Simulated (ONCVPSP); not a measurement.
**Building the ONCV potential for Ce (BLYP, scalar-relativistic).**

cerium, optimised norm-conserving Vanderbilt (ONCV), made with ONCVPSP 4.0.1 (BLYP, scalar-relativistic). Core [Xe], reference 5d2 6s2. Waves: 6s: rc 3.40 bohr, ncon 4, nbas 7, qcut 2.2 1/bohr, 3 projectors, debl 0.8 Ha; p scattering state at 0.19 Ha: rc 3.15 bohr, ncon 4, nbas 9, qcut 2.3 1/bohr, 2 projectors, debl 1.9 Ha; 5d: rc 3.65 bohr, ncon 3, nbas 7, qcut 4.1 1/bohr, 2 projectors, debl 1.5 Ha; f scattering state at 0.32 Ha: rc 3.25 bohr, ncon 3, nbas 7, qcut 3.7 1/bohr, 2 projectors, debl 0.4 Ha. Local part: polynomial inside 2.90 bohr (lpopt 5, dvloc0 0 Ha). Core correction: polynomial model core, fcfact 0.7.

All-electron outer shells of the reference configuration (BLYP, scalar-relativistic, ld1.x):

```json
{"shell": "5d", "level (eV)": "-3.87", "outermost node (bohr)": "0.91", "outermost maximum (bohr)": "2.04"}
{"shell": "6s", "level (eV)": "-3.84", "outermost node (bohr)": "1.77", "outermost maximum (bohr)": "3.54"}
```

(1) Is a potential produced?

## Answers

(1) No. ONCVPSP 4.0.1 stopped with "ERROR pspot: first pseudo wave function has node, program will stop": the optimised pseudo-wave of the first projector has a node, so the radial equation cannot be inverted for a potential. It happened in the s channel.

Cost: the ONCVPSP run behind this lasted 0.51 s of wall time on one thread (processor not recorded).
